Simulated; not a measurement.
Results of a calculation; reference values are marked as such.
Removal energies from the moscovium ion Mc3+, [Rn] 5f14 6d10 7s2, by Delta-SCF beside the eigenvalue of the level emptied. Code: a radial shooting solver on a logarithmic mesh with Libxc functionals. Model: scalar-relativistic Kohn-Sham, LDA (Slater exchange, Perdew-Wang correlation), spin-polarised, spherical densities, finite nucleus; Fermi nuclear charge, rms radius of each element as measured or else 0.836 A^(1/3) + 0.57 fm. Open shells are filled with parallel spins first.

removed from     final configuration  Delta-SCF (eV)  -eigenvalue (eV)
7s                [Rn] 5f14 6d10 7s1          48.853            43.508
6d                 [Rn] 5f14 6d9 7s2          54.554            47.752
6p            [Hg] 5f14 6p5 6d10 7s2          120.32            112.31
5f                [Rn] 5f13 6d10 7s2          149.70            138.30

Time and hardware: 5 timed runs behind this needed 0.52 to 0.58 s of wall time each (median 0.53 s), on one thread (processor not recorded).
